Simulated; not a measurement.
Pa76+, configuration [Ne] 3s1.5 3p3.5 (fractional occupations, a model configuration).

Calculated with a radial shooting solver on a logarithmic mesh with Libxc functionals: Dirac Kohn-Sham, XLYP, spin-unpolarised, spherical densities, finite nucleus; open shells are shared between the two j in proportion to 2j + 1; Fermi nuclear charge, rms radius 5.6995 fm.

Energy parts (hartree):
part                       energy
total                 -19719.8327
kinetic                25186.9505
electron-nucleus      -46275.5989
Hartree                 1587.2034
exchange-correlation    -218.3877

Orbitals (lengths in bohr, moments of r in powers of bohr; r(max) is where P^2 peaks; r(90%) holds 90 % of the orbital's charge):
\begin{tabular}{lrrrrrr}
orbital & occ. & eigenvalue (hartree) & <r^4> & r(max) & <r^2> & r(90%) \\ \hline
1s1/2 & 2 & -4399.944 & 2.074e-07 & 0.008288 & 0.0002700 & 0.0257 \\
2s1/2 & 2 & -1019.367 & 0.00002695 & 0.04913 & 0.003902 & 0.0898 \\
2p1/2 & 2 & -995.5306 & 0.00001533 & 0.03511 & 0.002686 & 0.0778 \\
2p3/2 & 4 & -859.3176 & 0.00002791 & 0.04377 & 0.003793 & 0.0906 \\
3s1/2 & 1.5 & -409.1122 & 0.0007491 & 0.1334 & 0.02247 & 0.205 \\
3p1/2 & 1.16667 & -400.3166 & 0.0006108 & 0.1228 & 0.01983 & 0.196 \\
3p3/2 & 2.33333 & -363.4297 & 0.0009020 & 0.1380 & 0.02436 & 0.215 \\
\end{tabular}

The highest occupied level is 3p3/2 at -9889.4 eV. Summed over all electrons, <r^2> = 0.1426 bohr^2, which gives a Langevin (diamagnetic) susceptibility term of -0.113 x 10^-6 cm^3/mol.

Timing: the run behind this took 0.08 s of wall time on one thread of Arm Neoverse N1. The host was shared, so the time is rough.
